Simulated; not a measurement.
Charge is removed step by step from the 7s1/2 level of Bh2+, starting from [Rn] 5f14 6d4 7s1. All-electron calculation, Dirac Kohn-Sham, PBE, spin-unpolarised, spherical densities, finite nucleus; open shells fill j = l - 1/2 first; Fermi nuclear charge, rms radius 5.97 fm (estimated from 0.836 A^(1/3) + 0.57 fm). Program: a radial shooting solver on a logarithmic mesh with Libxc functionals.

removed (e),E - E(0) (eV),eigenvalue (eV),E minus straight line (eV)
0,0.000,-22.425,0.000
0.1,2.283,-23.233,-0.370
0.2,4.647,-24.046,-0.659
0.3,7.092,-24.863,-0.867
0.4,9.620,-25.685,-0.993
0.5,12.229,-26.511,-1.036
0.6,14.922,-27.343,-0.996
0.7,17.698,-28.178,-0.873
0.8,20.558,-29.019,-0.667
0.9,23.502,-29.863,-0.376
1,26.531,-30.713,0.000

Removing the whole electron costs 26.531 eV by Delta-SCF, against 22.425 eV from minus the eigenvalue at the starting occupation. Slater's transition state (half an electron removed) gives 26.511 eV. Integrating minus the eigenvalue over the occupation (Janak's theorem) gives 26.531 eV. The mean slope of the eigenvalue, de/dn, is 8.29 eV per electron. Ionisation energy of Bh2+ in the NIST Atomic Spectra Database: 26.7 eV (semi-empirical).

Beside tabulated values, note that spin-unpolarised runs miss the spin-polarisation part of the exchange energy of open shells.

Timing: 11 timed runs behind this needed 0.22 s of wall time each, on one thread (processor not recorded).
